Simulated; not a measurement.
Bh2+, configuration [Rn] 5f14 6d4 7s1.

All-electron calculation, Dirac Kohn-Sham, PBE, spin-unpolarised, spherical densities, point nucleus; open shells fill j = l - 1/2 first. Program: a radial shooting solver on a logarithmic mesh with Libxc functionals.

Energy parts (hartree):
| part | energy |
|---|---|
| total | -41884.4544 |
| kinetic | 57885.5192 |
| electron-nucleus | -114210.7793 |
| Hartree | 15082.6959 |
| exchange-correlation | -641.8901 |

Orbitals (lengths in bohr, moments of r in powers of bohr; r(max) is where P^2 peaks):
| orbital | occ. | eigenvalue (hartree) | <r^4> | r(max) |
|---|---|---|---|---|
| 1s1/2 | 2 | -6254.147 | 8.184e-08 | 0.005883 |
| 2s1/2 | 2 | -1243.457 | 0.00001016 | 0.03761 |
| 2p1/2 | 2 | -1202.984 | 5.511e-06 | 0.02535 |
| 2p3/2 | 4 | -893.5358 | 0.00001446 | 0.03652 |
| 3s1/2 | 2 | -328.8857 | 0.0003646 | 0.1077 |
| 3p1/2 | 2 | -310.8557 | 0.0003008 | 0.09868 |
| 3p3/2 | 4 | -236.7834 | 0.0006036 | 0.1205 |
| 3d3/2 | 4 | -210.7319 | 0.0003671 | 0.09143 |
| 3d5/2 | 6 | -197.4236 | 0.0004403 | 0.09686 |
| 4s1/2 | 2 | -91.69795 | 0.006942 | 0.2386 |
| 4p1/2 | 2 | -83.30594 | 0.006828 | 0.2337 |
| 4p3/2 | 4 | -62.59807 | 0.01250 | 0.2740 |
| 4d3/2 | 4 | -50.11002 | 0.01208 | 0.2601 |
| 4d5/2 | 6 | -46.62537 | 0.01404 | 0.2707 |
| 4f5/2 | 6 | -30.19154 | 0.01204 | 0.2230 |
| 4f7/2 | 8 | -29.18715 | 0.01292 | 0.2275 |
| 5s1/2 | 2 | -22.96467 | 0.1055 | 0.4792 |
| 5p1/2 | 2 | -19.38391 | 0.1188 | 0.4865 |
| 5p3/2 | 4 | -13.69400 | 0.2192 | 0.5642 |
| 5d3/2 | 4 | -8.64312 | 0.3092 | 0.5884 |
| 5d5/2 | 6 | -7.82298 | 0.3654 | 0.6113 |
| 6s1/2 | 2 | -4.23258 | 2.168 | 0.9754 |
| 6p1/2 | 2 | -3.06300 | 3.164 | 1.040 |
| 6p3/2 | 4 | -2.04013 | 7.105 | 1.246 |
| 5f5/2 | 6 | -2.03986 | 1.145 | 0.6807 |
| 5f7/2 | 8 | -1.88992 | 1.291 | 0.6948 |
| 7s1/2 | 1 | -0.82799 | 81.35 | 2.313 |
| 6d3/2 | 4 | -0.81526 | 30.10 | 1.577 |
| 6d5/2 | 0 | -0.74380 | 38.67 | 1.672 |

The highest occupied level is 6d3/2 at -22.184 eV. Summed over all electrons, <r^2> = 60.80 bohr^2, which gives a Langevin (diamagnetic) susceptibility term of -48.2 x 10^-6 cm^3/mol. For comparison, the ionisation energy in NIST's Atomic Spectra Database is 26.7 eV (semi-empirical). In exact Kohn-Sham theory the highest level is minus the ionisation energy, but local and semilocal functionals leave it too shallow, through self-interaction and a potential that decays too fast; potentials with the right tail come closer. The density falls to 0.001 e/bohr^3 at r = 4.02 bohr.

Beside tabulated values, note that spin-unpolarised runs miss the spin-polarisation part of the exchange energy of open shells.

The run behind this took 0.24 s (wall time) on one thread (processor not recorded).
